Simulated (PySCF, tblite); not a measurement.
Isomers of C6H11F2NSi, one GFN2-xTB conformer each. Single-point energies are computed at PBE0/pcSseg-1 (PySCF, gas phase, no added dispersion term), electronic only.

Question: Rank them by PBE0/pcSseg-1 energy, lowest first (kJ/mol).
A. `[CH3:1][C@@:2]([CH2:3][C:4]#[N:5])([CH2:6][CH2:7][F:8])[SiH2:9][F:10]` with C1–C2–C3–C4 179°, C1–C2–C6–C7 71°, C2–C6–C7–F8 65°, C1–C2–Si9–F10 72°
B. `[CH3:1][CH2:2][C@@H:3]1[C@@H:4]2[NH:5][SiH2:6][C@@:7]1([F:8])[C@@H:9]2[F:10]` with C1–C2–C3–C4 161°
C. `[CH2:1]=[C:2]([F:3])[C@@H:4]1[CH2:5][C@@H:6]([F:7])[CH2:8][N:9]1[SiH3:10]` with C1–C2–C4–C5 -144°, C2–C4–C5–C6 -91°, C4–C5–C6–F7 -131°, C5–C6–C8–N9 -11°, C6–C8–N9–Si10 -170°
D. `[H]/[N:10]=[C:9]1\[C@H:3]([SiH2:2][CH3:1])[CH2:4][C@:5]1([F:6])[CH2:7][F:8]` with C1–Si2–C3–C4 54°, C4–C5–C7–F8 -44°
E. `[CH2:1]=[C:2]1[SiH2:3][N:4]([CH3:5])[CH2:6][C@@H:7]1[CH:8]([F:9])[F:10]` with C6–C7–C8–F9 63°, C1–C2–Si3–N4 169°, C2–Si3–N4–C5 -171°, Si3–N4–C6–C7 30°, N4–C6–C7–C8 82°
F. `[F:1][C@@H:2]1[CH2:3][CH2:4][NH:5][Si@@H:6]1[C@H:7]1[CH2:8][C@@H:9]1[F:10]` with N5–Si6–C7–C8 72°, F1–C2–C3–C4 -80°, C2–C3–C4–N5 -40°, C3–C4–N5–Si6 23°, C4–N5–Si6–C7 116°
G. `[CH2:1]=[C:2]([F:3])[C@@H:4]1[CH2:5][C@H:6]([F:7])[CH2:8][N:9]1[SiH3:10]` with C1–C2–C4–C5 -121°, C2–C4–C5–C6 -129°, C4–C5–C6–F7 148°, C5–C6–C8–N9 -39°, C6–C8–N9–Si10 -166°
H. `[F:1][C@@H:2]1[CH2:3][CH2:4][NH:5][Si@H:6]1[C@@H:7]1[CH2:8][C@@H:9]1[F:10]` with N5–Si6–C7–C8 15°, F1–C2–C3–C4 -160°, C2–C3–C4–N5 33°, C3–C4–N5–Si6 -8°, C4–N5–Si6–C7 -131°
I. `[CH2:1]=[CH:2]/[C:3]([CH3:4])=[N:5]\[C@@H:6]([SiH3:7])[CH:8]([F:9])[F:10]` with C1–C2–C3–C4 0°, C3–N5–C6–Si7 90°, N5–C6–C8–F9 -156°
J. `[H]/[N:10]=[C:9]1\[C@H:3]([SiH2:2][CH3:1])[CH2:4][C@@:5]1([F:6])[CH2:7][F:8]` with C1–Si2–C3–C4 53°, C4–C5–C7–F8 -45°

Answer: A (0.0), E (120.1), H (130.4), F (133.7), G (157.7), C (160.0), B (183.0), D (195.6), J (198.0), I (220.9).

As drawn, the lowest has a C≡N group and an Si–F bond, which the highest lacks; the highest has a C=N bond, two fluorines on one carbon and a C=C bond outside aromatic rings, which the lowest lacks. Neighbours about 10 kJ/mol apart or less (C=C1[SiH2]N(C)C[C@@H]1C(F)F and F[C@@H]1CCN[Si@H]1[C@@H]1C[C@@H]1F; F[C@@H]1CCN[Si@H]1[C@@H]1C[C@@H]1F and F[C@@H]1CCN[Si@@H]1[C@H]1C[C@@H]1F; C=C(F)[C@@H]1C[C@H](F)CN1[SiH3] and C=C(F)[C@@H]1C[C@@H](F)CN1[SiH3]; [H]/N=C1\[C@H]([SiH2]C)C[C@]1(F)CF and [H]/N=C1\[C@H]([SiH2]C)C[C@@]1(F)CF) can change places with a better method, another conformer or zero-point energy. F[C@@H]1CCN[Si@H]1[C@@H]1C[C@@H]1F and F[C@@H]1CCN[Si@@H]1[C@H]1C[C@@H]1F are stereoisomers, 3.3 kJ/mol apart in the conformers taken. C=C(F)[C@@H]1C[C@H](F)CN1[SiH3] and C=C(F)[C@@H]1C[C@@H](F)CN1[SiH3] are stereoisomers, 2.3 kJ/mol apart in the conformers taken. [H]/N=C1\[C@H]([SiH2]C)C[C@]1(F)CF and [H]/N=C1\[C@H]([SiH2]C)C[C@@]1(F)CF are stereoisomers, 2.4 kJ/mol apart in the conformers taken. GFN2-xTB itself gives, in the same order: 0.0, 77.0, 109.3, 115.4, 49.0, 45.4, 88.4, 206.1, 207.8, 196.8. Both levels put the same isomer lowest; measured from each level's own lowest isomer, the values differ by up to 114.6 kJ/mol (C=C(F)[C@@H]1C[C@@H](F)CN1[SiH3]: 45.4 against 160.0).

Question: Which frontier levels, dipoles and rotational constants go with these structures?

Answer: 
```csv
SMILES,"HOMO (eV, PBE0/pcSseg-1)",LUMO (eV),dipole (D),"A, B, C (MHz)"
C[C@@](CC#N)(CCF)[SiH2]F,-8.63,0.50,5.27,"1221, 930.6, 790.0"
C=C1[SiH2]N(C)C[C@@H]1C(F)F,-6.52,-0.51,2.32,"1546, 952.8, 676.2"
F[C@@H]1CCN[Si@H]1[C@@H]1C[C@@H]1F,-6.74,0.90,2.08,"2037, 735.2, 623.2"
F[C@@H]1CCN[Si@@H]1[C@H]1C[C@@H]1F,-6.67,0.75,2.94,"2288, 637.8, 550.4"
C=C(F)[C@@H]1C[C@H](F)CN1[SiH3],-6.69,0.13,2.21,"1439, 932.9, 675.3"
C=C(F)[C@@H]1C[C@@H](F)CN1[SiH3],-6.63,0.12,1.63,"1341, 1020, 683.0"
CC[C@@H]1[C@@H]2N[SiH2][C@@]1(F)[C@@H]2F,-6.87,-0.12,3.13,"1364, 1114, 953.3"
[H]/N=C1\[C@H]([SiH2]C)C[C@]1(F)CF,-7.47,-0.85,1.97,"1580, 862.4, 737.8"
[H]/N=C1\[C@H]([SiH2]C)C[C@@]1(F)CF,-7.48,-0.83,2.77,"1940, 702.6, 675.6"
C=C/C(C)=N\[C@@H]([SiH3])C(F)F,-7.38,-1.62,3.39,"1667, 632.3, 544.9"
```

Question: What happens when harmonic zero-point energies from GFN2-xTB frequencies are added?

Answer: 
| SMILES | ZPE (kJ/mol) | electronic (kJ/mol) | with ZPE (kJ/mol) |
| --- | --- | --- | --- |
| C[C@@](CC#N)(CCF)[SiH2]F | 416.7 | 0.0 | 0.0 |
| C=C1[SiH2]N(C)C[C@@H]1C(F)F | 416.2 | 120.1 | 119.5 |
| F[C@@H]1CCN[Si@H]1[C@@H]1C[C@@H]1F | 426.5 | 130.4 | 140.2 |
| F[C@@H]1CCN[Si@@H]1[C@H]1C[C@@H]1F | 426.3 | 133.7 | 143.2 |
| C=C(F)[C@@H]1C[C@H](F)CN1[SiH3] | 411.0 | 157.7 | 152.0 |
| C=C(F)[C@@H]1C[C@@H](F)CN1[SiH3] | 411.2 | 160.0 | 154.5 |
| CC[C@@H]1[C@@H]2N[SiH2][C@@]1(F)[C@@H]2F | 423.1 | 183.0 | 189.3 |
| [H]/N=C1\[C@H]([SiH2]C)C[C@]1(F)CF | 411.2 | 195.6 | 190.0 |
| [H]/N=C1\[C@H]([SiH2]C)C[C@@]1(F)CF | 411.0 | 198.0 | 192.4 |
| C=C/C(C)=N\[C@@H]([SiH3])C(F)F | 401.0 | 220.9 | 205.2 |

The zero-point energies span 25.5 kJ/mol. The order is unchanged.

Wall times with 21 atoms in the input: PBE0/pcSseg-1 NMR shielding in PySCF (10 runs), 51 to 99 s each. They ran on one thread of various Arm Neoverse processors. The times give a sense of scale. The hosts were shared with other jobs, which can slow a run.
